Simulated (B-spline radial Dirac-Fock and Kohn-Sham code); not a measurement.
Binding energies of Np⁴⁴⁺ at several levels of theory

System: the Np⁴⁴⁺ ion, configuration [Kr] 4d10 4f3.

The density-functional columns are spherical, spin-unpolarised Dirac-Kohn-Sham results without Breit or QED terms: −ε is minus the orbital energy of the initial state and ΔSCF the difference of two total energies. The reference in the last column comes from ΔSCF Dirac-Fock with Breit, self-energy and vacuum polarisation, finite nucleus, configuration average. All numbers are from a B-spline atomic structure program, in eV; a selection of levels is shown. For the 1s level of heavy atoms much of the gap between ΔSCF and the reference is the Breit and QED part, -765.2 eV here; for other levels the error of the functional can be larger.

```csv
level,LDA −ε,LDA ΔSCF,Dirac-Fock
K (1s),120566.2,121378.5,120615.6
L1 (2s),24167.9,24346.7,24379.3
L2 (2p1/2),23411.5,23637.9,23547.6
L3 (2p3/2),19376.3,19556.9,19556.2
M1 (3s),7525.9,7596.4,7660.5
M2 (3p1/2),7179.4,7254.5,7288.3
M3 (3p3/2),6235.8,6302.5,6344.7
M4 (3d3/2),5683.2,5760.2,5766.9
M5 (3d5/2),5492.3,5566.6,5578.9
N1 (4s),3165.8,3203.2,3237.3
N2 (4p1/2),3009.2,3047.1,3067.5
N3 (4p3/2),2724.0,2758.8,2782.6
N4 (4d3/2),2476.5,2512.4,2513.8
N5 (4d5/2),2420.3,2455.4,2458.4
"N6,7 (4f)",2106.3,2144.4,2141.4
```

Values without a named source are computed, but for edge energies of neutral atoms, which are taken from tables.
